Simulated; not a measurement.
Species: H4AlSi, SMILES `[AlH-][SiH3]` (charge -1, multiplicity 1).

Task: Give a relaxed geometry from B3LYP-D3(BJ)/def2-TZVPD.

Result: One answer among several that fit: the end point of this relaxation (other conformers can exist; outside a Z-matrix the atoms follow the SMILES, hydrogens last).
Bonded distances (Å): Al1–Si2 2.611, Al1–H3 1.684, Si2–H4 1.514, Si2–H5 1.515, Si2–H6 1.516. Angles (°): Si2–Al1–H3 87.7, Al1–Si2–H4 118.8, Al1–Si2–H5 116.3, Al1–Si2–H6 116.0, H4–Si2–H5 100.6, H4–Si2–H6 100.6, H5–Si2–H6 101.6.
